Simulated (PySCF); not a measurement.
Species: C₆H₆ClSi (doublet state).
SMILES with atom numbers: `[SiH2:1][c:2]1[cH:3][cH:4][c:5]([Cl:6])[cH:7][cH:8]1` (hydrogens: H9, H10 on Si1; H11 on C3; H12 on C4; H13 on C7; H14 on C8)

The calculation used PySCF 2.14.0, UKS B3LYP, pcH-1 on C Cl H Si, non-relativistic, mean-field spin-orbit, GIAO. Isolated species at its GFN2-xTB geometry, gas phase. GFN2-xTB frequencies show an imaginary mode (24i cm⁻¹), so this geometry is no minimum at that level. Couplings are sensitive to structure, and on GFN2-xTB geometries they can be far from those on DFT ones, by a factor of two or more for some ions and for spin on atoms past the first row. Stability of the SCF solution: not tested.

Principal values of hyperfine tensors in MHz (contact, dipolar and spin–orbit terms together), for some of the nuclei:

| atom | isotope | A1 | A2 | A3 | alike by the symmetry of this geometry |
| --- | --- | --- | --- | --- | --- |
| Si1 | 29Si | -314.32 | -46.83 | -46.42 | none |
| H9 | 1H | -60.61 | -43.85 | -41.46 | H10 |
| C5 | 13C | 4.16 | 4.92 | 39.23 | none |
| C3 | 13C | 2.68 | 3.29 | 31.56 | C8 |
| C4 | 13C | -19.94 | -7.70 | -6.87 | C7 |
| H11 | 1H | -9.81 | -9.62 | -4.77 | H14 |
| H12 | 1H | 2.06 | 2.79 | 5.33 | H13 |
| Cl6 | 35Cl | -3.62 | -1.97 | 8.28 | none |

(1) Give the isotropic coupling of each nucleus in MHz and in mT (g = 2.0040), and the anisotropic part.

(2) What spin density at the nucleus of Cl6 lies behind its contact coupling (g_N = 0.54792)?

(3) C2 (13C, g_N = 1.40482) isn't in the table. Its spin density at the nucleus is -0.02357 bohr⁻³. What is its contact coupling?

(4) Which nucleus of the table has the largest anisotropic coupling, and what is its form?

(5) What first-order splitting does H9 cause when the field lies along A1, A2 or A3 of its tensor (g taken as isotropic, no quadrupole term)?

## Answers

(1) a_iso is a third of the trace, T = A − a_iso, and a(mT) = a(MHz)/(g × 13.996). The tensors hold a spin–orbit part: the run splits a_iso into a_FC + a_SO, and T includes its anisotropic share.

```csv
atom,a_iso (MHz),a_FC,a_SO,a_iso (mT),T1,T2,T3
Si1,-135.86,-137.02,1.16,-4.844,-178.46,89.03,89.43
H9,-48.64,-48.66,0.02,-1.734,-11.97,4.79,7.18
C5,16.10,16.02,0.08,0.574,-11.95,-11.18,23.13
C3,12.51,12.54,-0.03,0.446,-9.83,-9.22,19.05
C4,-11.50,-11.51,0.01,-0.410,-8.44,3.80,4.63
H11,-8.07,-8.07,0.00,-0.288,-1.74,-1.55,3.29
H12,3.39,3.39,0.00,0.121,-1.33,-0.61,1.94
Cl6,0.90,0.93,-0.03,0.032,-4.52,-2.87,7.38
```

(2) a_FC = 800.24 MHz bohr³ × g_N × ρ(0)/(2S). With a_FC = 0.93 MHz and 2S = 1, ρ(0) = 0.002114 bohr⁻³.

(3) By the same relation, a_FC = -26.5 MHz. Its full tensor has the principal values -36.49, -22.30, -20.68 MHz.

(4) Si1: -178.5, 89.0, 89.4 MHz (the dipolar term alone has -177.4, 88.5, 88.9), axial, in the ratio +1:+1:−2, the form that spin in one p orbital centred on that nucleus gives (the nuclear moment is negative).

(5) 2 lines (I = 1/2), spaced by |A_i|/(g × 13.996): 2.16, 1.56, 1.48 mT along the axes of A1, A2 and A3.

Time: 44 s of wall time (with the writing of density and orbital grids); peak memory 0.97 GiB. Hardware: one thread of an AMD EPYC 9B45, on a shared host.
